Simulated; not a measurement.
Species: Hs V. Configuration: [Rn] 5f14 6d4. Method: scalar-relativistic Kohn-Sham, PBEsol, spin-polarised, spherical densities, finite nucleus; open shells are filled with parallel spins first (spin-orbit coupling, left out, can overturn this in heavy ions); Fermi nuclear charge, rms radius 5.97 fm (estimated from 0.836 A^(1/3) + 0.57 fm); computed with a radial shooting solver on a logarithmic mesh with Libxc functionals.

Local quantities along the radius. ELF = 1/(1 + alpha^2) is the electron localisation function; alpha = (tau - tau_W)/tau_unif compares the Pauli kinetic energy density with that of the uniform gas (summed over spins). tau is taken from the large components.

r (bohr),ELF,alpha
0.0006232,1.000,0.01338
0.0008446,1.000,0.01630
0.001136,1.000,0.02043
0.001527,0.999,0.02671
0.002069,0.999,0.03719
0.002782,0.997,0.05506
0.00377,0.992,0.09018
0.005069,0.974,0.1622
0.006815,0.904,0.3253
0.009236,0.669,0.7037
0.01242,0.385,1.263
0.0167,0.362,1.328
0.02263,0.596,0.8229
0.03042,0.751,0.5764
0.0409,0.645,0.7419
0.05543,0.362,1.327
0.07452,0.496,1.008
0.101,0.697,0.6600
0.1358,0.439,1.130
0.1826,0.429,1.154
0.2474,0.707,0.6445
0.3327,0.435,1.139
0.4473,0.401,1.222
0.6061,0.644,0.7438
0.815,0.485,1.031
1.096,0.497,1.007
1.485,0.555,0.8950
1.996,0.399,1.228
2.706,0.138,2.502
3.638,0.014,8.490
4.891,0.000,63.47

On this mesh the ELF has minima near r = 0.014, 0.055, 0.16, 0.39, 0.95 bohr, which separate the shells, and maxima near 0.030 (0.75), 0.10 (0.70), 0.25 (0.71), 0.61 (0.64), 1.5 (0.56).

The calculation behind this took 0.39 s on one thread (processor not recorded).
